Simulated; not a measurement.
`[SiH3]O[CH2][ZnH]` + `C=C(C)F` → `C/C(F)=[CH]\[ZnH]` + `CO[SiH3]`  (formal exchange of groups at a Zn–C bond)

Gas-phase electronic energies from the program, PBE0-D4/def2-TZVP geometries. CCSD(T)/CBS adds triple-zeta CCSD(T) − MP2 to the extrapolated MP2 energy (def2 sets, frozen cores). Functionals use def2-TZVPP. B3LYP here is the variant with VWN-RPA as its local correlation; programs differ in this. Scalar relativity is left out up to krypton. Each species was taken in one conformer, which may not be the lowest.

`[SiH3]O[CH2][ZnH]`:

Cartesian coordinates in Å:
```
Si 0.547 1.142 -1.253
O -0.352 -0.017 -0.511
C -0.007 -0.442 0.816
Zn -1.297 -1.830 1.340
H -0.051 1.360 -2.592
H 1.966 0.705 -1.388
H 0.531 2.408 -0.468
H -0.034 0.413 1.505
H 1.024 -0.823 0.834
H -2.326 -2.916 1.716
```

`C=C(C)F`:

```xyz
9

C     0.401    1.266    0.477
C     0.031   -0.002    0.479
C    -0.299   -0.874   -0.671
F    -0.083   -0.655    1.653
H     0.613    1.785    1.401
H     0.495    1.798   -0.459
H     0.366   -1.742   -0.692
H    -1.323   -1.248   -0.581
H    -0.201   -0.329   -1.608
```

`C/C(F)=[CH]\[ZnH]`:

```xyz
10

C     0.383   -1.175   -0.563
C     0.279   -0.390    0.693
F     0.756   -1.120    1.731
C    -0.186    0.835    0.902
Zn   -0.886    1.969   -0.474
H     0.004   -0.612   -1.416
H     1.424   -1.446   -0.756
H    -0.185   -2.106   -0.477
H    -0.143    1.166    1.938
H    -1.447    2.879   -1.578
```

`CO[SiH3]`:

Z-matrix (Å, degrees):
```
C
O 1 1.408
H 1 1.091 2 108.3
H 1 1.096 2 111.5 3 119.2
H 1 1.096 2 111.5 3 -119.2
Si 2 1.642 1 122.4 3 -179.7
H 6 1.481 2 106.5 1 179.8
H 6 1.490 2 110.9 1 59.7
H 6 1.490 2 110.9 1 -60.1
```

| level | ΔE (kJ/mol) | difference from CCSD(T)/CBS |
| --- | --- | --- |
| PBE-D4 | -31.7 | 1.7 |
| r2SCAN-D4 | -35.7 | -2.3 |
| B3LYP-D4 | -31.5 | 1.9 |
| PBE | -31.2 | 2.2 |
| HF/def2-TZVPP | -35.7 | -2.3 |
| CCSD/def2-TZVPP | -33.9 | -0.5 |
| MP2/def2-QZVPP | -37.6 | -4.2 |
| SCS-MP2/def2-QZVPP | -36.0 | -2.6 |
| MP2/CBS(def2) | -37.1 | -3.7 |
| CCSD/CBS(def2) | -32.5 | 0.9 |
| CCSD(T)/CBS | -33.4 | 0 |

Largest T1 diagnostic among the species: 0.014.

CCSD(T)/CBS has its own doubt, a few kJ/mol, so smaller differences from it don't rank the levels.

Wall-clock times of runs on species here (9 to 10 atoms): PBE-D4/def2-TZVPP single point (4 runs), 1.3 to 3.1 s each; PBE0-D4/def2-TZVPP single point (4 runs), 1.4 to 4.1 s each; r2SCAN-D4/def2-TZVPP single point (4 runs), 2.5 to 6.5 s each; MP2/def2-QZVPP single point (2 runs), 9.5 to 16 s each; CCSD(T)/def2-TZVPP single point (2 runs), 37 to 40 s each; PBE0-D4/def2-TZVP vibrational analysis (3 runs), 53 s to 2.2 min each. They ran on 2 to 4 threads of Arm Neoverse V1 or Arm Neoverse V2 (where recorded). Some hosts were shared with other jobs. The program was a development build.
